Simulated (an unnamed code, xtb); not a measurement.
One start, two levels: F2H3Si2, drawn as F[SiH][SiH2]F.

```xyz
7

Si    -0.1468     1.2572    -0.5006
Si     0.0719    -0.6653     0.6151
F     -1.3005    -0.9259     1.5595
F      1.2247     1.5151    -1.4469
H     -1.3334     1.1864    -1.3661
H      1.2583    -0.5967     1.4811
H      0.2259    -1.7708    -0.3422
```
Charge 0, spin multiplicity 2.

With GFN2-xTB in xtb the first stationary point (minimum) lies 8.45 kcal/mol below the start; the intended bonds are there; point group C1.

Task: What does PBE0/def2-TZVP, unrestricted as run in the unnamed code give from the same start?

Result: The same connectivity: the first stationary point (minimum) lies 7.04 kcal/mol below the start; the intended bonds are there; point group C1.
Bond lengths (Å): Si1–Si2 2.354, Si1–F4 1.611, Si1–H5 1.493, Si2–F3 1.605, Si2–H6 1.484, Si2–H7 1.487; angles (°): Si2–Si1–F4 109.1, Si2–Si1–H5 115.3, F4–Si1–H5 106.9, Si1–Si2–F3 106.6, Si1–Si2–H6 109.6, Si1–Si2–H7 114.7, F3–Si2–H6 108.8, F3–Si2–H7 107.4, H6–Si2–H7 109.6. GFN2-xTB: This xTB method has no spin polarisation; the multiplicity only sets the occupations.
PBE0: Another start of this set ends 9.36 kcal/mol lower at this level (F[SiH](F)[SiH2]; C1).
PBE0: <S²> = 0.75. Bonds are judged by distance (1.2 times the sum of covalent radii, 1.32 for bridging hydrogen, 1.5 where pieces are held stiffly; atoms across a flat four-ring of two O, N, S or halogen bridges, and doubly bridged s-block atoms, are not joined).
